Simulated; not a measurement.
Values are calculated unless marked as measured or tabulated.
Species: Tl+. Configuration: [Xe] 4f14 5d10 6s1 7s1 (not the ground configuration). Code: a radial shooting solver on a logarithmic mesh with Libxc functionals. Model: scalar-relativistic Kohn-Sham, RPBE, spin-polarised, spherical densities, point nucleus; open shells are filled with parallel spins first (spin-orbit coupling, left out, can overturn this in heavy ions).

Normalised radial functions P(r) = r R(r), r in bohr:

```
   r/bohr * 7s up (the largest magnitude, 0.495, reaches the edge; | marks zero)
 0.001012                             |*
 0.001404                             |*
 0.001934                             |*
 0.002684                             |*
 0.003727                             |*
 0.005173                             | *
 0.007124                             | *
  0.00989                             |*
  0.01373                             |*
  0.01891                             *
  0.02625                            *|
  0.03643                           * |
  0.05017                           * |
  0.06965                            *|
  0.09669                             | *
   0.1342                             |   *
   0.1848                             |*
   0.2566                         *   |
   0.3562                         *   |
   0.4905                             |  *
   0.6809                             |       *
   0.9453                             |  *
    1.302                    *        |
    1.807               *             |
    2.509                        *    |
    3.482                             |            *
    4.796                             |                          *
    6.657                             |                      *
    9.242                             |         *
    12.73                             | *
    17.67                             *
```

7s up: eigenvalue -6.095 eV, 6 radial nodes at r = 0.0190, 0.0766, 0.197, 0.444, 1.02, 2.75 bohr, <r> = 5.70 bohr, 90 % of the charge inside 7.98 bohr.

The calculation behind this took 0.37 s (wall time) on one thread (processor not recorded).
